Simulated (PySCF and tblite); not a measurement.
4 E/Z isomers of C₅H₄BrF₃, numbered alike:

```csv
isomer,SMILES,descriptors
A,[F:1][C:2]([F:3])([F:4])/[CH:5]=[CH:6]/[CH:7]=[CH:8]\[Br:9],"5=6 E, 7=8 Z"
B,[F:1][C:2]([F:3])([F:4])/[CH:5]=[CH:6]/[CH:7]=[CH:8]/[Br:9],"5=6 E, 7=8 E"
C,[F:1][C:2]([F:3])([F:4])/[CH:5]=[CH:6]\[CH:7]=[CH:8]/[Br:9],"5=6 Z, 7=8 Z"
D,[F:1][C:2]([F:3])([F:4])/[CH:5]=[CH:6]\[CH:7]=[CH:8]\[Br:9],"5=6 Z, 7=8 E"
```

Computed spectrum of one of them (conformer average at 298.15 K; GFN1-xTB geometries, energies OPBE/pcSseg-1 (D3(BJ) added where defined), GIAO shieldings OPBE/pcSseg-1; references on GFN2-xTB geometries), in ppm: ¹H (against TMS): 7.94 (1H), 6.80 (1H), 6.41 (1H), 5.58 (1H). ¹³C (against TMS): 138.7 (1C), 134.8 (1C), 130.9 (1C), 130.5 (1C), 117.6 (1C). ¹⁹F (against CFCl3): -92.5 (3F). Of the H, only those on carbon are given.

**Question.** Which isomer is it?

**Answer.** D. After a common offset of computed carbon shifts, the largest errors are A 6.7 ppm (at 117.6), B 5.3 ppm (at 130.5), C 6.4 ppm (at 117.6), D 3.6 ppm (at 130.5). Assigned: ¹H (against TMS): 7.94 (H7, 1H), 6.80 (H8, 1H), 6.41 (H6, 1H), 5.58 (H5, 1H). ¹³C (against TMS): 138.7 (C8), 134.8 (C7), 130.9 (C6), 130.5 (C2), 117.6 (C5). ¹⁹F (against CFCl3): -92.5 (F1/F3/F4). For comparison, at another level (GFN2-xTB geometries, energies PBE0/pcSseg-1 (D3(BJ) added where defined), GIAO shieldings PBE0/pcSseg-1) the isomers give: A: ¹H (against TMS): 7.76 (H6, 1H), 6.83 (H7, 1H), 6.71 (H8, 1H), 5.87 (H5, 1H). ¹³C (against TMS): 141.0 (C8), 139.9 (C6), 139.5 (C7), 132.5 (C2), 130.5 (C5). ¹⁹F (against CFCl3): -82.1 (F1/F3/F4). B: ¹H (against TMS): 6.96 (H7, 1H), 6.91 (H6, 1H), 6.88 (H8, 1H), 5.76 (H5, 1H). ¹³C (against TMS): 144.2 (C7), 143.7 (C8), 141.2 (C6), 132.4 (C2), 127.4 (C5). ¹⁹F (against CFCl3): -82.3 (F1/F3/F4). C: ¹H (against TMS): 7.48 (H6, 1H), 7.45 (H7, 1H), 6.74 (H8, 1H), 6.06 (H5, 1H). ¹³C (against TMS): 142.2 (C6), 141.0 (C8), 137.7 (C7), 132.4 (C2), 130.2 (C5). ¹⁹F (against CFCl3): -70.5 (F1/F3/F4). D: ¹H (against TMS): 7.82 (H7, 1H), 6.80 (H8, 1H), 6.38 (H6, 1H), 5.48 (H5, 1H). ¹³C (against TMS): 145.8 (C8), 141.4 (C7), 139.5 (C6), 132.9 (C2), 122.9 (C5). ¹⁹F (against CFCl3): -75.8 (F1/F3/F4).

Spin–orbit effects of the heavy atoms on shieldings are missing. At a carbon that bears Br the missing effect is some 10 ppm, beside I tens of ppm. Unscaled ¹⁹F shifts at such levels can be off by tens of ppm; differences between conformers or isomers are more reliable. Shifts are unscaled: against experiment ¹³C can be off by 15 ppm or more and ¹H by 0.8 ppm. The search found a single conformer for at least one isomer; other rotamers may be missing. At least one structure keeps an imaginary mode at the tight-binding level.

Timing: the calculation behind this (13 atoms in its input) took 11 min (wall time) on one thread of AMD EPYC 7B13, with a peak memory of 1.1 GiB. The host was shared with other jobs, which can slow a run.
